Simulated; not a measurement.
Values are calculated unless marked as measured or tabulated.
All-electron atom: Es LXXXVI in [Ne] 3s2 3p2. Code: a radial shooting solver on a logarithmic mesh with Libxc functionals. Model: non-relativistic Kohn-Sham, LDA (Slater exchange, Perdew-Wang correlation), spin-unpolarised, spherical densities, point nucleus; relativity is left out, which matters for an element this heavy.

Normalised radial functions P(r) = r R(r), r in bohr:

r,1s,3s,3p
0.0006317,1.1622,0.2076,0.0041
0.0007065,1.2903,0.2305,0.0051
0.000784,1.4208,0.2538,0.0062
0.0008769,1.5746,0.2812,0.0077
0.000973,1.7307,0.3089,0.0095
0.001088,1.9138,0.3415,0.0118
0.001208,2.0987,0.3744,0.0144
0.001351,2.3144,0.4126,0.0179
0.001499,2.5307,0.4509,0.0219
0.001676,2.7813,0.4951,0.0271
0.00186,3.0305,0.5390,0.0331
0.002081,3.3165,0.5890,0.0409
0.002309,3.5979,0.6380,0.0498
0.002582,3.9169,0.6931,0.0615
0.002865,4.2262,0.7460,0.0746
0.003205,4.5710,0.8041,0.0918
0.003556,4.8988,0.8584,0.1110
0.003977,5.2558,0.9160,0.1360
0.004413,5.5859,0.9673,0.1638
0.004936,5.9332,1.0184,0.1996
0.005521,6.2636,1.0629,0.2425
0.006127,6.5469,1.0957,0.2895
0.006853,6.8161,1.1189,0.3491
0.007604,7.0227,1.1260,0.4136
0.008505,7.1867,1.1140,0.4942
0.009437,7.2738,1.0810,0.5800
0.01056,7.2864,1.0175,0.6848
0.01171,7.2138,0.9287,0.7939
0.0131,7.0377,0.7972,0.9235
0.01454,6.7797,0.6391,1.0538
0.01626,6.4009,0.4288,1.2025
0.01804,5.9609,0.1969,1.3444
0.02018,5.4039,-0.0887,1.4954
0.02239,4.8257,-0.3808,1.6268
0.02504,4.1603,-0.7125,1.7482
0.02779,3.5271,-1.0215,1.8308
0.03108,2.8573,-1.3339,1.8726
0.03449,2.2715,-1.5813,1.8531
0.03858,1.7036,-1.7722,1.7529
0.0428,1.2507,-1.8517,1.5730
0.04788,0.8526,-1.8034,1.2752
0.05355,0.5484,-1.5939,0.8652
0.05942,0.3436,-1.2456,0.3896
0.06646,0.1937,-0.7119,-0.2068
0.07375,0.1058,-0.0935,-0.8100
0.08249,0.0507,0.6560,-1.4680
0.09153,0.0234,1.3679,-2.0371
0.1024,0.0091,2.0720,-2.5465
0.1136,0.0034,2.5947,-2.8746
0.1271,0.0010,2.9496,-3.0330
0.141,0.0003,3.0508,-2.9857
0.1577,0.0001,2.9129,-2.7398
0.175,0.0000,2.5910,-2.3697
0.1957,0.0000,2.1068,-1.8828
0.2172,0.0000,1.6079,-1.4138
0.2429,0.0000,1.0990,-0.9538
0.2695,0.0000,0.7059,-0.6074
0.3015,0.0000,0.3946,-0.3376
0.3345,0.0000,0.2068,-0.1764
0.3741,0.0000,0.0909,-0.0775
0.4151,0.0000,0.0373,-0.0319
0.4643,0.0000,0.0122,-0.0105

1s: eigenvalue -125185 eV, 0 radial nodes, <r> = 0.0153 bohr, 90 % of the charge inside 0.0271 bohr. 3s: eigenvalue -12006.7 eV, 2 radial nodes at r = 0.0195, 0.0748 bohr, <r> = 0.146 bohr, 90 % of the charge inside 0.211 bohr. 3p: eigenvalue -11815.1 eV, 1 radial node at r = 0.0640 bohr, <r> = 0.137 bohr, 90 % of the charge inside 0.202 bohr.

The run behind this needed 0.04 s of wall time on one thread (processor not recorded).
